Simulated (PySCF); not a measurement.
Trends in electronic spectra. Computed, not measured: TDDFT B3LYP/def2-SVPD, vertical, gas phase, core orbitals frozen in the response in PySCF. Geometries: GFN2-xTB; one conformer of each isolated species. Triplets are in the Tamm–Dancoff approximation. Ions are computed without counter-ions or solvent.

Question: Rank by computed LUMO energy, lowest first.
A. `C[P@@H+]1C[C@@H]1[SiH3]`
B. `C=PN1CCCC1`
C. `[S@@](CC(F)F)(=O)C=C`
D. `C#C[C@@H]([SiH3])/C(F)=C\F`

Answer: A (-5.33 eV), C (-1.21 eV), B (-0.84 eV), D (-0.39 eV).

```json
{"SMILES": "C[P@@H+]1C[C@@H]1[SiH3]", "LUMO (eV)": "-5.33", "HOMO (eV)": "-13.12", "gap (eV)": "7.79", "S1 (eV)": "6.96", "T1 (eV)": "5.83", "α (au)": "78.5", "S1 mainly": "H→L (62%)"}
{"SMILES": "C=C[S@](=O)CC(F)F", "LUMO (eV)": "-1.21", "HOMO (eV)": "-7.17", "gap (eV)": "5.96", "S1 (eV)": "5.05", "T1 (eV)": "4.26", "α (au)": "76.8", "S1 mainly": "H→L (95%)"}
{"SMILES": "C=PN1CCCC1", "LUMO (eV)": "-0.84", "HOMO (eV)": "-5.71", "gap (eV)": "4.87", "S1 (eV)": "4.65", "T1 (eV)": "2.81", "α (au)": "92.9", "S1 mainly": "H→L (94%)"}
{"SMILES": "C#C[C@@H]([SiH3])/C(F)=C\\F", "LUMO (eV)": "-0.39", "HOMO (eV)": "-7.06", "gap (eV)": "6.68", "S1 (eV)": "6.04", "T1 (eV)": "4.26", "α (au)": "87.7", "S1 mainly": "H→L (57%)"}
```

H and L stand for HOMO and LUMO.

- `C[P@@H+]1C[C@@H]1[SiH3]`: Löwdin shares by element: HOMO carbon 38% or more, phosphorus 24%, silicon 15% (atoms not listed hold the other 23%); LUMO phosphorus 38%, carbon 29% or more, hydrogen 11% or more (atoms not listed hold the other 22%).
- `C=C[S@](=O)CC(F)F`: Löwdin shares by element: HOMO oxygen 45%, sulfur 29%, carbon 16% or more; LUMO carbon 69% or more, sulfur 12% (atoms not listed hold the other 18%).
- `C=PN1CCCC1`: Löwdin shares by element: HOMO carbon 33% or more, nitrogen 29%, phosphorus 14%, hydrogen 5% or more (atoms not listed hold the other 19%); LUMO phosphorus 47%, carbon 30% or more, nitrogen 12%.
- `C#C[C@@H]([SiH3])/C(F)=C\F`: Löwdin shares by element: HOMO carbon 56% or more, fluorine 12% or more (atoms not listed hold the other 32%); LUMO carbon 49% or more, silicon 16% (atoms not listed hold the other 35%).

Cost: 4 timed runs behind this (TDDFT B3LYP/def2-SVPD; inputs of 14 to 17 atoms) needed 19 to 72 s of wall time each, on one thread of Arm Neoverse N1 or Arm Neoverse V1 (where recorded). Some hosts were shared with other jobs.
